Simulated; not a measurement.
`C[O][V](=[O])([OH])[OH]` + NH₃ → `[NH2][V](=[O])([OH])[OH]` + CH₃OH  (ligand exchange at a V–O bond)

Calculated with an electronic-structure code (gas phase, PBE0-D4/def2-TZVP geometries, no zero-point term in ΔE). CCSD(T)/CBS adds triple-zeta CCSD(T) − MP2 to the extrapolated MP2 energy (def2 sets, frozen cores). This one scheme is used for every species. Functionals use def2-TZVPP. HSE06 is defined as in plane-wave codes. For V outer-core shells are correlated without core-valence functions, which leaves a few kJ/mol of doubt a bond. Scalar relativity is left out up to krypton. One conformer a species, not always the lowest.

```csv
level,ΔE (eV)
revPBE-D4,0.75
r2SCANh-D4,0.78
ωB97X-V,0.74
B2PLYP,0.77
HSE06,0.71
CAM-B3LYP,0.74
MP2/def2-QZVPP,0.75
HF/CBS(def2),0.69
```

What does CCSD(T)/CBS give? (Best estimate.)

Computed: +0.73 eV. The listed levels differ from it by 0.02, 0.05, 0.01, 0.04, -0.02, 0.01, 0.02, -0.04 eV.

Largest T1 diagnostic among the species: 0.033, so the coupled-cluster value is less sure than usual.

From BLYP to BHLYP (50 % exact exchange), in def2-TZVPP and without D4, ΔE moves by −0.06 eV. At CCSD(T), def2-SVP lies +0.17 eV from the extrapolated value and def2-TZVPP +0.01 eV. Leaving LDA and LC-ωPBE aside and taking each functional with its dispersion term where it has one, the values, not all of them listed here, spread over 0.11 eV, from ωB97M-V to B97M-V.

CCSD(T)/CBS has its own doubt, a few kJ/mol and more with outer-core shells, so smaller differences from it don't rank the levels.

Wall-clock times of runs on species here (4 to 11 atoms): revPBE-D4/def2-TZVPP single point (4 runs), 0.56 to 3.7 s each on 2 to 4 threads, plus one NVIDIA H100 GPU for one of the runs; CCSD(T)/def2-QZVPP single point (3 runs), 10 s to 3.7 min each on 2 to 3 threads, plus one NVIDIA H100 GPU for one of the runs. They ran on AMD EPYC 7R13 or Intel Xeon Platinum 8259CL (where recorded). Some hosts and some GPUs were shared with other jobs. The program was a development build.
